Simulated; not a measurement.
Molecule: C5H7Si, net charge 0, doublet state. It need not be the lowest isomer of its formula. SMILES: C1=C(C=CC1)[SiH2]
Structure (B3LYP-D3(BJ)/def2-TZVP minimum search):
```xyz
13

Si     2.1060    -0.2229     0.3262
C      0.2999    -0.0452     0.0314
C     -0.6184    -1.0486     0.0241
C     -1.9940    -0.4898    -0.1775
C     -1.7450     0.9859    -0.2768
C     -0.4313     1.2252    -0.1501
H      2.9011     0.7830    -0.4221
H      2.5731    -1.6042     0.0505
H     -0.4118    -2.1029     0.1391
H     -2.6648    -0.7429     0.6534
H     -2.4708    -0.8925    -1.0798
H     -2.5217     1.7199    -0.4321
H      0.0434     2.1959    -0.1831
```
Charge 0, spin multiplicity 2.

Atomisation energy built up term by term with the program (kcal/mol; UHF references for open shells; valence terms freeze the core; atomic spin-orbit terms are left out). Basis-set limits of correlation are two-point, X^-3; Hartree-Fock from the larger set.

The UHF reference is spin-contaminated (<S^2> 0.42 over the pure value in the largest basis). 

| term | basis | kcal/mol |
|---|---|---|
| Hartree-Fock | cc-pV(Q+d)Z | 972.32 |
| CCSD correlation | CBS(cc-pV(T+d)Z,cc-pV(Q+d)Z) | 297.37 |
| (T) | CBS(cc-pV(T+d)Z,cc-pV(Q+d)Z) | 23.77 |
| core correlation | cc-pwCVTZ | 5.47 |
| scalar relativity (X2C) | cc-pVTZ-DK against cc-pVTZ | -1.43 |
| sum: De |  | 1297.5 |

(T) makes 1.8 % of the CCSD(T) atomisation energy; under 5 % is typical of single-reference molecules.
